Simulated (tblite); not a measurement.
Species: C₆H₁₄OSi.
SMILES with atom numbers: `[CH3:1][CH2:2][C@H:3]1[CH2:4][SiH2:5][CH2:6][CH2:7][O:8]1` (hydrogens: H9, H10, H11 on C1; H12, H13 on C2; H14 on C3; H15, H16 on C4; H17, H18 on Si5; H19, H20 on C6; H21, H22 on C7)

Structure used (GFN2-xTB), in Å, numbered top down from 1:
```xyz
22
C6H14OSi angstrom
C     -2.826    0.251    0.874
C     -1.999    0.172   -0.402
C     -0.542   -0.202   -0.119
C      0.221   -0.500   -1.416
Si     2.050   -0.838   -1.028
C      2.434    0.469    0.298
C      1.240    0.591    1.248
O      0.028    0.878    0.597
H     -2.378    0.967    1.557
H     -2.866   -0.720    1.365
H     -3.843    0.567    0.650
H     -2.004    1.143   -0.901
H     -2.427   -0.568   -1.081
H     -0.520   -1.103    0.520
H      0.123    0.367   -2.071
H     -0.254   -1.341   -1.921
H      2.896   -0.684   -2.213
H      2.200   -2.184   -0.454
H      2.604    1.442   -0.166
H      3.323    0.230    0.880
H      1.138   -0.338    1.833
H      1.389    1.420    1.947
```

Level: GFN2-xTB in tblite, geometry and Hessian alike; calculated harmonic values, unscaled, isolated species. Against measured fundamentals such values can be off by several per cent, at times by over 20. Modes of hydrogen on silicon can be 10 to 20 % off. One conformer, not necessarily the lowest.

Harmonic wavenumbers (cm⁻¹): 73.9, 104.0, 135.2, 177.5, 228.3, 286.2, 309.3, 336.0, 408.1, 450.5, 477.4, 558.6, 563.6, 645.8, 698.1, 763.0, 771.8, 793.5, 807.3, 819.3, 903.0, 949.5, 984.1, 1001.6, 1029.5, 1080.2, 1091.2, 1111.1, 1124.4, 1158.0, 1167.4, 1222.8, 1229.8, 1262.4, 1296.4, 1308.9, 1334.0, 1353.2, 1353.9, 1405.8, 1462.8, 1465.6, 1471.7, 1477.5, 1498.6, 1504.5, 2206.1, 2252.4, 2806.0, 2841.6, 2938.0, 2976.8, 2978.7, 2985.2, 2991.1, 2994.5, 2997.3, 3027.2, 3034.5, 3053.4.

A = 3168, B = 1109, C = 884.1 MHz; mass 130.081 u (most abundant isotopes); point group C1, symmetry number 1.

**Question.** Zero-point energy?

**Answer.** Half the sum of the wavenumbers: 40869 cm⁻¹ = 116.85 kcal/mol.

**Question.** What is S at 273.15 K and 1 bar for an ideal gas of classical rigid rotors and harmonic oscillators?

**Answer.** Translation 40.09, rotation 28.77, vibration 22.47: S = 91.3 cal/(mol K).

**Question.** And Cp and H(273.15 K) − H(0)?

**Answer.** Cp = 36.22 cal/(mol K), of which vibrations give 28.28 (their classical limit is 60 R = 119.2); H(273.15 K) − H(0) = 5.71 kcal/mol without the zero-point energy, 3.54 from vibrations.

**Question.** Blend soft modes into free rotors: weight 1/[1 + (100 cm⁻¹/ν̃)⁴] for the oscillator and the rest for a rotor with moment μB/(μ + B), μ = h/(8π²ν), B = 10⁻⁴⁴ kg m². What vibrational entropy results?

**Answer.** 21.61 cal/(mol K) in place of 22.47, which changes −T·S at 273.15 K by +0.24 kcal/mol.

**Question.** What must be added to the electronic energy to get the Gibbs energy at 273.15 K and 1 bar?

**Answer.** ZPE + [H(273.15 K) − H(0)] − T·S = 116.85 + 5.71 − 24.95 = 97.61 kcal/mol.

Hindered rotation and anharmonicity are outside this model. Other conformers, if any are populated, would add a mixing term that is left out. The structure is chiral; the term R ln 2 for an equal mix with its mirror image is left out.

The GFN2-xTB harmonic vibrations run behind this (22 atoms in its input) took 1.5 s of wall time on one thread of Arm Neoverse N1. The host was shared, so the time is rough.
